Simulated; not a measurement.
`FC(F)(F)CBr` + H₂O → `OC(F)(F)F` + `CBr` at 400 K and 1 bar (formal hydrolysis of a C–C bond).

Program: an electronic-structure code. Geometries: PBE0-D4/def2-TZVP. ΔE: electronic, gas phase. CBS: MP2 limit from def2 TZ/QZ plus the TZ coupled-cluster correction, frozen cores. This one scheme is used for every species. For Br outer-core shells are correlated without core-valence functions, which leaves a few kJ/mol of doubt a bond. Scalar relativity is left out up to krypton. One conformer a species, not always the lowest.

```json
{"species": "`FC(F)(F)CBr`", "CCSD(T)/CBS energy (Eh)": "-2950.00902", "H − E (kJ/mol)": "141.7", "S (J/(mol·K))": "365.5"}
{"species": "H₂O", "CCSD(T)/CBS energy (Eh)": "-76.37941", "H − E (kJ/mol)": "69.8", "S (J/(mol·K))": "198.6"}
{"species": "`OC(F)(F)F`", "CCSD(T)/CBS energy (Eh)": "-413.21409", "H − E (kJ/mol)": "98.5", "S (J/(mol·K))": "312.1"}
{"species": "`CBr`", "CCSD(T)/CBS energy (Eh)": "-2613.17401", "H − E (kJ/mol)": "113.0", "S (J/(mol·K))": "259.0"}
```

H − E and S are ideal-gas, rigid-rotor, harmonic terms from PBE0-D4/def2-TZVP, for one conformer and one mirror image of each species. 1 Eh = 2625.50 kJ/mol, R = 8.31446 J/(mol·K).

Task: By hand: ΔE, ΔH, ΔS and ΔG.

Result: ΔE = (-413.21409) + (-2613.17401) − (-2950.00902) − (-76.37941) = 0.00033 Eh = 0.9 kJ/mol. Δ(H − E) = 98.5 + 113.0 − 141.7 − 69.8 = 0.0, so ΔH = 0.9 kJ/mol. ΔS = 312.1 + 259.0 − 365.5 − 198.6 = 7.0 J/(mol·K). ΔG = 0.9 − 400 × (7.0)/1000 = -1.9 kJ/mol.

Task: By hand: the equilibrium constant, and the temperature at which ΔG would vanish if ΔH and ΔS stayed fixed.

Result: log₁₀ K = −ΔG/(RT ln 10) = 0.2. ΔG = 0 at ΔH/ΔS = 129 K, though so small a ΔH makes that figure unsure.

TΔS isn't small against ΔH here. The sign of ΔG lies within the doubt. A doubt of 5 kJ/mol in ΔE shifts log₁₀ K by 0.7 here. Other conformers and mirror images would add mixing entropy, several J/(mol·K) or more a flexible species. These are equilibria of isolated gas molecules and say nothing of rates. Largest T1 diagnostic: 0.011 (customary marks: 0.02 for closed shells, 0.045 for open ones).

Wall-clock times of runs on species here (3 to 8 atoms): PBE0-D4/def2-TZVP relaxation (4 runs), 0.8 to 31 s each; PBE0-D4/def2-TZVP vibrational analysis (4 runs), 0.8 s to 3 min each. They ran on 2 to 4 threads of Intel Xeon at 2.7 GHz (where recorded). Some hosts were shared with other jobs. The program was a development build.
